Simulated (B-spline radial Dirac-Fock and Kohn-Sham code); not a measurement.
**Elastic and transport cross sections of meitnerium for positrons**

These are calculated numbers from a radial B-spline solver; the model is relativistic (Dirac) partial waves in the static field of the Dirac-Fock atom, without polarisation or absorption potentials. Below a few hundred eV the neglected polarisation potential matters, most of all at small angles. σ_tr1 and σ_tr2 weight the cross section with 1 − P₁ and 1 − P₂ of cos θ; "backward" is the share scattered beyond 90°.

```csv
energy (eV),σ (a₀²),σ_tr1 (a₀²),σ_tr2 (a₀²),σ/σ_tr1,backward (%)
130,20.7,4.73,7.83,4.38,6.9
366,15.1,2.35,4.07,6.43,4.3
655,12.3,1.52,2.70,8.12,3.3
1130,10.1,0.984,1.79,10.2,2.5
2350,7.45,0.518,0.988,14.4,1.6
3280,?,?,?,?,?
7160,4.50,0.166,0.341,27.1,0.69
14600,3.15,0.0732,0.157,43.1,0.38
16100,3.00,0.0651,0.141,46.1,0.35
30000,2.14,0.0295,0.0665,72.7,0.19
40600,1.81,0.0197,0.0453,92.2,0.14
53800,1.55,0.0133,0.0313,116,0.10
71500,1.32,0.00892,0.0213,148,0.072
101000,1.10,0.00541,0.0132,203,0.046
111000,1.04,0.00471,0.0116,222,0.041
```

Problem. Fill in the row for 3.28 keV.

Solution. σ = 6.45 a₀², σ_tr1 = 0.376 a₀², σ_tr2 = 0.735 a₀², σ/σ_tr1 = 17.1, backward 1.2 %. The ratio σ/σ_tr1 is roughly the number of elastic collisions that randomise the direction.
